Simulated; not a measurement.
Compare A (`N=COC[SeH]`) with its isomer B (`NCC(=O)[SeH]`).

Gas-phase electronic energies from the program, PBE0-D4/def2-TZVP geometries. CCSD(T)/CBS adds triple-zeta CCSD(T) − MP2 to the extrapolated MP2 energy (def2 sets, frozen cores). DFT in def2-TZVPP. B3LYP here is the variant with VWN-RPA as its local correlation; programs differ in this. For Se outer-core shells are correlated without core-valence functions, which leaves a few kJ/mol of doubt a bond. Scalar relativity is left out up to krypton. Each species was taken in one conformer, which may not be the lowest.

Which is lower in electronic energy at CCSD(T)/CBS, and by how much? (An estimate is asked.)

The program gave: B, by 70.7 kJ/mol.

Give E(B) − E(A) in kJ/mol with r2SCAN-D4, CCSD/def2-TZVPP, B3LYP-D4, B2PLYP, MP2/def2-TZVPP, HF/def2-TZVPP, PBE-D4. (Estimate.)

The calculation gave: r2SCAN-D4 -80.7, CCSD/def2-TZVPP -66.7, B3LYP-D4 -74.1, B2PLYP -72.2, MP2/def2-TZVPP -73.9, HF/def2-TZVPP -63.8, PBE-D4 -80.3. None reverses the order clearly.

Largest T1 diagnostic: 0.013.

In def2-TZVPP, CCSD(T) changes the Hartree–Fock value by −4.1 kJ/mol (the triples alone add −1.3 kJ/mol) and MP2 changes it by −10.0 kJ/mol.

Wall times of runs on species here (10 atoms): PBE-D4/def2-TZVPP single point (2 runs), 2.8 to 2.9 s each; B3LYP-D4/def2-TZVPP single point (2 runs), 5.5 s each; r2SCAN-D4/def2-TZVPP single point (2 runs), 5.5 s each; CCSD(T)/def2-TZVPP single point (2 runs), 4.2 to 4.3 min each. They ran on 4 threads of Arm Neoverse V1. The hosts were shared with other jobs. The program was a development build.
